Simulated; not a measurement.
A set of 12 reactions (ligand exchange), with CCSD(T)/CBS values in kJ/mol:

```csv
reaction,ΔE
`C[SiH2]C1=C[SiH2]1` + `OB[SiH3]` → `C[SiH2]OB[SiH3]` + `C1=C[SiH2]1`,-66.0
`FC(F)(F)[SiH2]Cl` + `N[Si](F)(F)Cl` → `F[Si](F)(Cl)N[SiH2]Cl` + `FC(F)F`,-104.0
`[CH3][GeH2][I]` + H₂Se → `[CH3][GeH2][SeH]` + HI,30.4
`C=N[SiH2][GeH3]` + H₂S → `C=N[SiH2]S` + GeH₄,-47.5
`CC[SiH3]` + `OBN[SiH3]` → `OBN([SiH3])[SiH3]` + `CC`,-58.9
`ClC[SiH2][GaH2]` + HBr → `ClC[SiH2]Br` + `[GaH3]`,-64.5
`[CH3][GeH2][I]` + `C#CO` → `C#C[O][GeH2][CH3]` + HI,40.8
`O[SiH](F)[SiH3]` + `[OH][In]([OH])[SH]` → `[OH][In]([SH])[O][SiH3]` + `O[SiH2]F`,-117.4
`F[Si@H]1N[C@@H]1[SiH3]` + `OBOCF` → `FCOBO[SiH3]` + `F[SiH]1CN1`,-80.1
`OC[BH][AlH2]` + HCl → `[AlH2][BH]Cl` + CH₃OH,-96.9
`[NH2][Al]([OH])[Br]` + CH₃NH₂ → `C[NH][Al]([NH2])[OH]` + HBr,83.4
`[SiH3][O][GeH]` + HBr → `[GeH][Br]` + `O[SiH3]`,-40.3
```

Isolated molecules relaxed with PBE0-D4/def2-TZVP; ΔE leaves out vibrations. CBS: MP2 limit from def2 TZ/QZ plus the TZ coupled-cluster correction, frozen cores. This one scheme is used for every species. Functionals use def2-TZVPP. B3LYP here is the variant with VWN-RPA as its local correlation; programs differ in this. Elements past krypton have def2 core potentials. For Br, Ga, Ge, I, In, Se outer-core shells are correlated without core-valence functions, which leaves a few kJ/mol of doubt a bond. Scalar relativity is left out up to krypton. Each species was taken in one conformer, which may not be the lowest. Close contacts that the SMILES don't draw, and that count in the energies: Ga···Cl 2.76 Å in `ClC[SiH2][GaH2]`.

Task: Give the mean, mean absolute and largest difference (level minus CCSD(T)/CBS, kJ/mol) for: PBE-D4, r2SCAN-D4, PBE0-D4, B3LYP-D4, PBE, r2SCAN, PBE0, B3LYP, HF/def2-TZVPP, SCS-MP2/def2-TZVPP, CCSD/def2-TZVPP, HF/def2-QZVPP, MP2/CBS(def2), CCSD/CBS(def2). (Estimate.)

Result: Computed: 
```
             level   mean  mean absolute  largest
            PBE-D4    8.1           10.1     32.4
         r2SCAN-D4    1.8            3.5     10.4
           PBE0-D4    4.8            6.6     21.1
          B3LYP-D4   -0.2            2.5      6.8
               PBE    8.2           10.3     33.2
            r2SCAN    1.9            3.6     10.8
              PBE0    4.9            7.1     22.0
             B3LYP   -0.2            4.2      8.5
     HF/def2-TZVPP   -9.9           12.8    -31.7
SCS-MP2/def2-TZVPP   -4.5            5.6    -12.2
   CCSD/def2-TZVPP   -2.1            3.1     -7.8
     HF/def2-QZVPP  -10.7           13.4    -33.3
     MP2/CBS(def2)   -2.0            4.2     -9.1
    CCSD/CBS(def2)   -1.1            1.8     -4.7
```

The largest T1 diagnostic in the set is 0.016, for `[OH][In]([OH])[SH]` (customary mark 0.02).

CCSD(T)/CBS is a level of theory with its own doubt, and the functionals carry their triple-zeta basis error, so these figures describe this set and don't rank the functionals.

Wall times of runs on species here (2 to 14 atoms): PBE-D4/def2-TZVPP single point (44 runs), 0.2 to 3.7 s each on 2 to 4 threads, plus one NVIDIA H100 GPU for one of the runs; B3LYP-D4/def2-TZVPP single point (44 runs), 0.25 to 8 s each on 2 to 4 threads, plus one NVIDIA H100 GPU for one of the runs; r2SCAN-D4/def2-TZVPP single point (44 runs), 0.45 to 18 s each on 2 to 4 threads, plus one NVIDIA H100 GPU for one of the runs; MP2/def2-QZVPP single point (31 runs), 4.3 to 41 s each on 2 to 4 threads; CCSD(T)/def2-QZVPP single point (13 runs), 0.95 s to 4.8 min each on 2 to 4 threads, plus one NVIDIA H100 GPU for 2 of the runs; PBE0-D4/def2-TZVP vibrational analysis (36 runs), 1.5 s to 5 min each on 2 to 4 threads, plus one NVIDIA H100 GPU for one of the runs. They ran on various AMD EPYC, Arm Neoverse and Intel Xeon processors (where recorded). Some hosts and some GPUs were shared with other jobs. The program was a development build.
